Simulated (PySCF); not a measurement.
**Quadrupole couplings in `CCCC(=O)I`, C₄H₇IO**

Bonds (- single, = double, # triple, : aromatic): C1-C2 1.521 Å, C2-C3 1.523 Å, C3-C4 1.502 Å, C4=O5 1.177 Å, C4-I6 2.222 Å. C1 carries H7, H8, H9; C2 carries H10, H11; C3 carries H12, H13.

Method: field gradients with picture change at PBE0/pcJ-1 (dyall-v2z on I), two-component X2C with spin–orbit coupling (screened-nuclear two-electron part), gas phase, Gaussian nuclear model, structure from PBE0-D3(BJ)/def2-SVP; PySCF integrals, density fitting.

Quadrupole moments (barn): 127I -0.696, 17O -0.02558.

(1) Give Vzz, the asymmetry η and eQq/h.

(2) What do the heavy atoms' gradients become without picture change, and without relativity?

Results:

(1) 
```csv
nucleus,atoms,Vzz (au),η,eQq/h (MHz)
127I,I6,9.686,0.18,-1584.0
17O,O5,-1.370,0.57,8.23
```

(2) 
```
atoms  with picture change  without  non-relativistic
   I6                9.686   10.512             8.270
```

Vzz in au. Without picture change the untransformed operator acts on decoupled orbitals, whose amplitude near the nucleus is too large.

Timing: of two timed runs behind this (PBE0/pcJ-1 I:dyall-v2z NMR shielding; inputs of 13 atoms), the shorter took 64 s of wall time and the longer 3.6 min, on one thread of Intel Xeon 6975P-C. The hosts were shared, so the times are rough.
